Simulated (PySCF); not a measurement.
# Solvent effects on NMR parameters

Atom-mapped SMILES (the numbers label the heavy atoms): `[Cl:1][Ga:2]`.

GIAO PBE0/pcSseg-1 in PySCF on one PBE0-D3(BJ)/def2-SVP conformer, non-relativistic, equivalent nuclei averaged. Solvents enter as an IEF-PCM continuum (chloroform with ε = 4.7, dichloromethane with ε = 8.9) around the gas-phase geometry.

Gas phase, σ in ppm: Cl1 474.6, Ga2 1700.1. Dipole moment 2.50 D.

Q: How does each σ change in the continuum?

A: 
```json
{"atoms": "Cl1", "environment": "chlorine bonded to Ga", "Δσ, chloroform": "+82.4", "Δσ, dichloromethane": "+96.9"}
{"atoms": "Ga2", "environment": "Ga bonded to Cl", "Δσ, chloroform": "+75.1", "Δσ, dichloromethane": "+89.2"}
```

Changes are relative to the gas phase. The dipole moment becomes 3.22 D in chloroform, 3.35 D in dichloromethane.

Q: Which of the listed nuclei move most (in ppm), and what does the model miss?

A: Cl1 (chlorine bonded to Ga, +96.9 ppm) in dichloromethane. A continuum only polarises the solute; specific hydrogen bonds, the anisotropy of aromatic solvents and changes of geometry or conformer are outside it.

Timing: 3 timed runs behind this (PBE0/pcSseg-1 NMR shielding; inputs of 2 atoms) needed 1.4 to 5.2 s of wall time each, on one thread of Arm Neoverse N1 or Intel Xeon Platinum 8488C. The hosts were shared, so the times are rough.
